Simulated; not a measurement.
The gradient vanishes at this geometry of Zn(OH).

```xyz
3

Zn    -0.9007    -0.7236    -0.7537
O      0.4501    -0.1130     0.2928
H      0.4506     0.8366     0.4610
```
Charge 0, spin multiplicity 2.

Question: A frequency calculation with frozen-core CCSD(T)/def2-TZVP, unrestricted follows. What does it show?

Answer: Minimum. Harmonic wavenumbers (cm⁻¹): 597, 671, 3827. No other multiplicity that converged ends lower. At this point <S²> of the reference = 0.75. Frozen core orbitals: 6, fewer than the noble-gas cores hold.
